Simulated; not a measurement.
Isolated molecules relaxed with PBE0-D4/def2-TZVP; ΔE leaves out vibrations. CCSD(T)/CBS adds triple-zeta CCSD(T) − MP2 to the extrapolated MP2 energy (def2 sets, frozen cores). Functionals use def2-TZVPP. For Br outer-core shells are correlated without core-valence functions, which leaves a few kJ/mol of doubt a bond. Scalar relativity is left out up to krypton. Each species was taken in one conformer, which may not be the lowest.

Reaction (redistribution): `COBCCl` + `Br[SiH2]Br` → `COBBr` + `ClC[SiH2]Br`

`COBCCl`:

Z-matrix (Å, degrees):
```
C
O 1 1.414
H 1 1.091 2 108.8
H 1 1.093 2 111.3 3 -120.9
H 1 1.092 2 108.8 3 118.4
B 2 1.341 1 122.2 3 123.7
C 6 1.574 2 118.1 1 176.9
H 6 1.202 2 120.6 1 -1.8
Cl 7 1.797 6 104.5 2 -111.7
H 7 1.090 6 114.0 2 132.2
H 7 1.089 6 114.1 2 5.1
```

`Br[SiH2]Br`:

Cartesian coordinates in Å:
```
Br -2.095 -0.251 0.107
Si 0.070 0.119 -0.105
Br 1.226 -1.235 1.198
H 0.347 1.510 0.306
H 0.452 -0.144 -1.506
```

`COBBr`:

```xyz
8

C    -0.376   -0.800   -0.730
O     0.511    0.244   -0.366
B     0.411    0.876    0.801
Br    1.669    2.273    1.186
H     0.206   -1.706   -0.904
H    -1.117   -0.984    0.051
H    -0.881   -0.519   -1.655
H    -0.423    0.616    1.616
```

`ClC[SiH2]Br`:

```xyz
8

Cl   -1.030    0.620    1.886
C    -0.932    0.304    0.138
Si    0.819   -0.147   -0.362
Br    1.388   -2.074    0.568
H    -1.634   -0.495   -0.101
H    -1.251    1.209   -0.384
H     0.874   -0.314   -1.835
H     1.765    0.896    0.091
```

(1) Is it downhill or uphill in electronic energy at CCSD(T)/CBS, and by how much? (Estimate.)

(2) What do these levels give: r2SCAN-D4, ωB97M-V, MP2/def2-TZVPP, SCS-MP2/def2-TZVPP, CCSD/def2-TZVPP, HF/CBS(def2)? (An estimate is asked.)

Largest T1 diagnostic among the species: 0.012.

## Answers

(1) The calculation gave: Uphill: ΔE = +0.20 eV.

(2) The calculation gave: r2SCAN-D4 0.21, ωB97M-V 0.21, MP2/def2-TZVPP 0.16, SCS-MP2/def2-TZVPP 0.18, CCSD/def2-TZVPP 0.19, HF/CBS(def2) 0.28 eV.

In def2-TZVPP, CCSD(T) changes the Hartree–Fock value by −0.10 eV (the triples alone add −0.01 eV) and MP2 changes it by −0.11 eV.

Wall times of runs on species here (5 to 11 atoms): PBE0-D4/def2-TZVPP single point (4 runs), 1.4 to 3.2 s each; r2SCAN-D4/def2-TZVPP single point (4 runs), 2.1 to 4.5 s each; B97M-V/def2-TZVPP single point (2 runs), 3.9 to 6 s each; PBE0-D4/def2-TZVP relaxation (4 runs), 11 to 29 s each; PBE0-D4/def2-TZVP vibrational analysis (2 runs), 32 to 51 s each; CCSD(T)/def2-TZVPP single point (4 runs), 14 s to 2.5 min each. They ran on 2 to 4 threads of Arm Neoverse V1 (where recorded). Some hosts were shared, and the program was a development build.
